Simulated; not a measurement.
All-electron atom: Al II in [Ne] 3s2.

Method: Dirac Kohn-Sham, exchange-only LDA, spin-unpolarised, spherical densities, finite nucleus; Fermi nuclear charge, rms radius 3.061 fm; computed with a radial shooting solver on a logarithmic mesh with Libxc functionals.

Energy parts (eV):
total: -6547.632
kinetic: 6572.491
electron-nucleus: -15637.519
Hartree: 2961.896
exchange: -444.501

Orbitals (lengths in bohr, moments of r in powers of bohr; r(90%) holds 90 % of the orbital's charge):
orbital  occ.  eigenvalue (eV)  r(90%)  small-component weight
1s1/2       2        -1510.361   0.216                2.10e-03
2s1/2       2        -114.0302   0.997                2.84e-04
2p1/2       2         -76.5530    1.02                2.64e-04
2p3/2       4         -76.1125    1.03                2.63e-04
3s1/2       2         -13.7819    3.63                3.38e-05
3p1/2       0          -8.1627    4.57                2.34e-05
3p3/2       0          -8.1392    4.58                2.33e-05
4s1/2       0          -3.3595    9.65                7.67e-06
3d3/2       0          -2.5484    8.78                6.47e-06
3d5/2       0          -2.5482    8.78                6.47e-06

The highest occupied level is 3s1/2 at -13.782 eV. For comparison, the ionisation energy in NIST's Atomic Spectra Database is 18.829 eV (measured). In exact Kohn-Sham theory the highest level is minus the ionisation energy, but local and semilocal functionals leave it too shallow, through self-interaction and a potential that decays too fast; potentials with the right tail come closer.

Run time: the run behind this took 0.09 s of wall time on one thread of Arm Neoverse N1. The host was shared with other jobs.
